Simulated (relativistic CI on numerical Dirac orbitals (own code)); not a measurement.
# Bh³⁸⁺: sensitivity of the levels to the model

Base calculation: Dirac-Coulomb-Breit CI, separate exchange-only KLI orbitals for each configuration, model QED (radiative potential, 1s self-energy scaled to tabulated hydrogen-like ionisation energies), unscaled Slater integrals.

CI space (outside the closed core [Kr] 4d10 4f14): 5s2 5p6 5d, 5s2 5p6 5f, 5s2 5p5 5d2, 5s2 5p6 5g, 5s2 5p5 5d 5f, 5s2 5p6 6s, 5s 5p6 5d2, 5s2 5p6 6p, 5s2 5p5 5d 5g, 5s 5p6 5d 5f, 5s2 5p6 6d, 5s2 5p5 5d 6s, 5s 5p6 5d 5g, 5s2 5p6 6f, 5s2 5p5 5d 6p, 5s2 5p6 7s, 5s2 5p6 7p, 5s2 5p6 6g, 5s 5p6 5f 6s, 5p6 5d3, 5p5 5d4, 5p5 5d3 5f, 5p6 5d 5f2, 5p6 5f3, 5p5 5d2 5f2, 5p6 5f2 5g, 5p5 5d 5f3, 5p6 5f2 6s, 5s 5p6 5f2, 5s 5p5 5f3. Double excitations out of closed p, d and f shells are left out; levels of such configurations are missing from the list, as are those of other unlisted configurations, and high levels can miss mixing partners. These lack a partner that the ground configuration has and come out too high: 5s2 5p5 5d 5g, 5s2 5p5 5d 6s, 5s2 5p5 5d 6p, 5s2 5p6 6p, 5s2 5p6 6d.

The lowest level and the first level of each name with at least 55 % of one term (blank where a level has no safe partner in the second run):

```tsv
Level	Base (eV)	Shift (eV)
5s2 5p6 5d 2D_3/2	0.000	0.000
5s2 5p6 5d 2D_5/2	31.447	-31.447
5s2 5p5 5d2 4D°_1/2	148.150	-16.441
5s2 5p5 5d2 4G°_9/2	178.573	-43.062
5s2 5p5 5d2 2H°_11/2	182.137	
5s2 5p5 5d2 2G°_9/2	188.726	
5s2 5p5 5d2 2F°_5/2	195.469	
5s2 5p5 5d2 2P°_1/2	205.008	-62.778
5s2 5p5 5d2 4G°_11/2	209.834	
5s2 5p6 5f 2F°_5/2	231.208	-29.926
5s2 5p6 5f 2F°_7/2	240.230	-38.949
5s2 5p6 6s 2S_1/2	290.093	
5s2 5p6 6p 2P°_1/2	340.311	
5s2 5p5 5d 5f 4G_5/2	361.649	-43.876
5s2 5p5 5d 5f 4D_1/2	370.972	-46.771
5s2 5p5 5d 5f 4I_13/2	380.689	-59.847
```

At this charge energies of transitions that change n are usually good to better than 1 %, and those within a shell (Δn = 0) to a few per cent.

Problem. One thing was changed in a second run, which moved the levels as shown. Which?
A. QED terms removed
B. configuration mixing switched off
C. non-relativistic limit
D. Breit term removed

Solution. C. Non-relativistic limit. Without relativity the fine structure collapses and s electrons lose their extra binding.

LS names give the leading component of a level, which can be under half, so a name can repeat, a term be missing and a line seem to break the LS rules.

Time and hardware: of two timed runs behind this, the shorter took 11 s of wall time and the longer 12 s, on one thread of Intel Xeon 6975P-C (Granite Rapids). The hosts were shared with other jobs.
